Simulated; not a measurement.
Results at the PBE0-D4/def2-TZVP geometry: zero-point energy (PBE0-D4/def2-TZVP) 215.4 kJ/mol; size of the dipole moment (B3LYP/def2-TZVPP) 0.42 D; ideal-gas entropy at 298 K and 1 bar (rigid rotor, harmonic PBE0-D4/def2-TZVP) 355 J/(mol·K).

Each molecule was computed in one conformer, which needn't be the lowest.

Problem. Which molecule gave them?
A. `[O][SiH](Cl)Cl`•
B. `[CH2][SiH2]OC`•
C. `[NH2][Al][O][SiH3]`•
D. `C#[C][Ge]([CH3])[F]`•

Solution. B. The others give `[NH2][Al][O][SiH3]`•: 143.6, 1.52, 372; `C#[C][Ge]([CH3])[F]`•: 149.9, 2.53, 360; `[O][SiH](Cl)Cl`•: 37.7, 1.14, 322.

B3LYP here is the variant with VWN-RPA as its local correlation; programs differ in this.

Wall times of runs on species here: PBE0-D4/def2-TZVP vibrational analysis (4 runs), 61 s to 2.6 min each. They ran on 2 to 4 threads of various AMD EPYC, Arm Neoverse and Intel Xeon processors (where recorded), plus one NVIDIA H100 GPU for one of the runs. Some shared hosts and GPUs; development build.
